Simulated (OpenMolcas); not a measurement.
## Ionisation energies of curium

```yaml
Program: OpenMolcas 26.06
Basis: ANO-RCC-VTZP [9s8p6d4f2g1h]
Scalar_Hamiltonian: DKH2, point nucleus
Spin-orbit_coupling: RASSI with atomic mean-field integrals over the reference wave functions, term energies averaged over their components
```

Active shells in each charge state: the valence f shell, with orbitals averaged over the low states. Where CASPT2's correlated closed shells are named, they are those of the first ion.

A. CASSCF
B. SS-CASPT2, IPEA 0.25 Eh, imaginary shift 0.1 Eh (closed shells correlated: 6s 6p)
C. SS-CASPT2, IPEA 0 Eh, imaginary shift 0.1 Eh (closed shells correlated: 6s 6p)
D. SS-CASPT2, IPEA 0.25 Eh, imaginary shift 0.1 Eh (closed shells correlated: 5d 6s 6p)

Energies in eV between the lowest computed levels, named as in B; reference values from the NIST Atomic Spectra Database with their kind.

```csv
From,To,A,B,C,D,Spin-orbit share in B,Reference
Cm2+ 5f8 7F6,Cm3+ 5f7 8S* 7/2,17.739,21.330,21.468,21.378,+0.963,20.100 (semi-empirical)
Cm3+ 5f7 8S* 7/2,Cm4+ 5f6 7F0,35.933,38.096,38.214,38.056,-1.738,37.700 (semi-empirical)
Cm4+ 5f6 7F0,Cm5+ 5f5 6H* 5/2,52.736,54.789,54.823,54.704,-0.282,51.000 (theoretical)
Cm5+ 5f5 6H* 5/2,Cm6+ 5f4 5I4,69.665,71.510,71.576,71.507,-0.282,69.100 (theoretical)
```

The lowest level within the active space need not be the ion's true ground level.

* marks odd parity.

Cost: the OpenMolcas run behind this needed 14 min of wall time on one thread (processor not recorded).
